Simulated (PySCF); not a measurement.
Here is a job for PySCF.
```python
from pyscf import gto, scf

mol = gto.M(
    atom='''
C    -0.06860000    0.01030000    0.00720000
F     1.27240000   -0.19110000   -0.13290000
H    -0.32610000   -0.14440000    1.05580000
H    -0.55766000    2.26024000   -0.66930000
H    -0.58680000   -0.70780000   -0.62980000
''',
    basis='def2-sv(p)',
    charge=-1,
    spin=1,
    verbose=4,
)

mf = scf.UHF(mol)
mf.kernel()
mo_i, mo_e, stable_i, stable_e = mf.stability(internal=True, external=True, return_status=True, nroots=6, tol=1e-6)
print('internally stable:', stable_i, ' externally stable:', stable_e)
if not stable_i:
    umf = mf.copy()
    umf.scf_summary = {}
    umf.kernel(umf.make_rdm1(mo_i, mf.mo_occ))
```

Problem. Estimate the Mulliken (on the basis functions themselves) charges in atom order that HF/def2-SV(P) (PySCF) returns for this input.

Solution. C1 0.08, F2 -0.42, H3 0.01, H4 -0.68, H5 0.01

Problem. Give the HOMO energy at the level HF/def2-SV(P).

Solution. 0.00 eV

These values belong to the state on which the SCF converged, which isn't shown to be the lowest.
